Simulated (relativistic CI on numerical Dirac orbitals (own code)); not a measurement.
Rf⁶⁴⁺: computed level list

These numbers are calculated, not measured: Dirac-Coulomb-Breit CI, separate exchange-only KLI orbitals for each configuration, model QED, unscaled Slater integrals (own radial code, finite nucleus).

CI space (outside the closed core [Ar] 3d10): 4s²4p⁶4d⁴, 4s²4p⁶4d³4f, 4s²4p⁵4d⁵, 4s4p⁶4d⁵, 4s4p⁶4d⁴4f, 4s²4p⁶4d²4f5s, 4s²4p⁶4d³5s, 4s²4p⁶4d³5p, 4s²4p⁶4d³5d, 4s²4p⁶4d²5s5p, 4s²4p⁶4d³5g, 4p⁶4d⁶, 4p⁵4d⁷, 4s²4p⁶4d²5s², 4s²4p⁶4d4f5s², 4s4p⁶4d²4f5s², 4s²4p⁶4d5s²5p. Double excitations out of closed p, d and f shells are left out; levels of such configurations are missing from the list, as are those of other unlisted configurations, and high levels can miss mixing partners.

The lowest level is 4s²4p⁶4d⁴ ³P0, with 62 % of that term; Hund's rules for 4s²4p⁶4d⁴ give ⁵D with J = 0, of which the calculation keeps J, while another term leads.

```csv
No.,Configuration,Term,J,E (eV),%,Landé g,Lifetime (s)
1,4s²4p⁶4d⁴,³P,0,0.000,62,,
2,4s²4p⁶4d⁴,⁵D,1,102.780,52,1.491,7.78e-08
3,4s²4p⁶4d⁴,¹G,4,111.096,27,1.047,
4,4s²4p⁶4d⁴,⁵D,2,113.723,22,1.165,2.99e-05
5,4s²4p⁶4d⁴,³F,3,115.559,32,1.085,3.07e-03
6,4s²4p⁶4d⁴,⁵D,2,210.908,62,1.350,4.81e-08
7,4s²4p⁶4d⁴,⁵D,0,211.366,68,,3.75e-08
8,4s²4p⁶4d⁴,³H,4,213.762,41,1.127,7.75e-08
9,4s²4p⁶4d⁴,⁵D,3,214.806,47,1.194,7.79e-08
10,4s²4p⁶4d⁴,³H,5,217.355,65,1.081,1.65e-07
11,4s²4p⁶4d⁴,¹I,6,219.657,57,1.060,1.49e-04
12,4s²4p⁶4d⁴,³D,1,220.940,47,1.016,8.99e-08
13,4s²4p⁶4d⁴,³F,3,222.249,45,1.034,1.30e-07
14,4s²4p⁶4d⁴,³G,4,223.475,50,1.030,4.21e-07
15,4s²4p⁶4d⁴,³F,2,224.490,35,1.060,2.65e-07
16,4s²4p⁶4d⁴,³F,2,232.840,56,0.951,8.39e-08
17,4s²4p⁶4d⁴,³F,4,236.216,64,1.165,3.04e-07
18,4s²4p⁶4d⁴,¹D,2,245.243,55,1.073,1.76e-06
19,4s²4p⁶4d⁴,¹S,0,257.204,61,,4.39e-07
20,4s²4p⁶4d⁴,⁵D,4,322.332,44,1.182,4.13e-08
21,4s²4p⁶4d⁴,⁵D,3,322.900,39,1.239,3.73e-08
22,4s²4p⁶4d⁴,³D,1,326.242,41,1.084,3.16e-08
23,4s²4p⁶4d⁴,³G,5,327.787,65,1.131,7.35e-08
24,4s²4p⁶4d⁴,³H,6,328.290,57,1.085,9.07e-08
25,4s²4p⁶4d⁴,³F,2,332.827,45,1.046,5.01e-08
26,4s²4p⁶4d⁴,³D,3,334.122,37,1.081,6.54e-08
27,4s²4p⁶4d⁴,¹S,0,338.561,62,,8.49e-08
28,4s²4p⁶4d⁴,³P,1,343.780,85,1.369,5.52e-08
29,4s²4p⁶4d⁴,³F,3,344.089,62,1.053,7.47e-08
30,4s²4p⁶4d⁴,¹G,4,344.390,59,1.050,7.78e-08
```

Energies count from the lowest computed level; lifetimes are radiative, by E1, M1, E2, M2, E3 decay to levels of this space only; some are left blank where a channel outside the calculation adds to the decay or the decay crosses a small, uncertain gap.

The mean weight of the leading LS term, summed over parents, in these 30 levels is 51 %, and that of the leading jj configuration (from the same eigenvectors) 99 %, so jj coupling describes them better and the LS labels are nominal.

At this charge energies of transitions that change n are usually good to better than 1 %, and those within a shell (Δn = 0) to a few per cent.

LS names give the leading component of a level, which can be under half, so a name can repeat, a term be missing and a line seem to break the LS rules.

Run time: the run behind this took 2.8 s (wall time) on one thread of Arm Neoverse N1. The host was shared, so the time is rough.
